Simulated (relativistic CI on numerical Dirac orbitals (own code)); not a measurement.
## Ac XLVIII: sensitivity of the levels to the model

Base calculation: Dirac-Coulomb-Breit CI, KLI orbitals optimised for each configuration, a model potential for QED, unscaled Slater integrals.

Configuration list (outside the closed core [Ar] 3d10): 4s2 4p6 4d6, 4s2 4p6 4d5 4f, 4s2 4p5 4d7, 4s2 4p4 4d8, 4s 4p6 4d7, 4s 4p6 4d6 4f, 4p6 4d8, 4s 4p5 4d8, 4s2 4p6 4d5 5s, 4s2 4p6 4d5 5d, 4s2 4p4 4d7 5s, 4s2 4p6 4d4 5s2, 4s 4p6 4d6 5s, 4s2 4p6 4d5 6s, 4p6 4d7 5s, 4s 4p6 4d5 5s2. Levels of other configurations are missing.

Variants: (1) valence Slater integrals scaled by 0.9; (2) Breit term removed; (3) only the first configuration. Shifts of the energy above 4s2 4p6 4d6 3F_4, in cm⁻¹, for the lowest level and the first level of each name with at least 55 % of one term (blank where a level changes its place among those of its configuration and J or its character, or is not in the variant):

```csv
Level,Base,Δ(1),Δ(2),Δ(3)
4s2 4p6 4d6 3F_4,0,0,0,0
4s2 4p6 4d6 3P_0,104772,-8267,-1919,+9556
4s2 4p6 4d6 5D_3,350669,+3270,+6164,-2248
4s2 4p6 4d6 3G_5,395513,-2172,+8230,-4507
4s2 4p6 4d6 3H_6,399445,-2780,+9456,-6515
4s2 4p6 4d6 3P_1,481824,-9278,+5113,+4253
4s2 4p6 4d6 3F_3,491892,-10914,+6249,+3354
4s2 4p6 4d6 5D_2,724302,+4005,+12305,-1422
4s2 4p6 4d6 5D_0,734957,+2735,+11684,-583
4s2 4p6 4d6 3H_5,776381,-1910,+15129,-5434
4s2 4p6 4d6 1I_6,794952,-4153,+16561,-7291
4s2 4p6 4d6 1D_2,959706,-19684,+12394,+6837
4s2 4p6 4d6 1S_0,1031286,-25869,+11382,+12099
4s2 4p5 4d7 5G°_6,2125009,+19595,+14570,
```

At this charge energies of transitions that change n are usually good to better than 1 %, and those within a shell (Δn = 0) to a few per cent.

Ionisation energy from the two ground configurations alone: base 2572.04 eV; Breit term removed 2573.33 eV. The NIST ASD value (theoretical) is 2572 eV.

LS names give the leading component of a level, which can be under half, so a name can repeat, a term be missing and a line seem to break the LS rules.

Time and hardware: 4 timed runs behind this needed 0.07 to 2.2 s of wall time each, on one thread (processor not recorded).
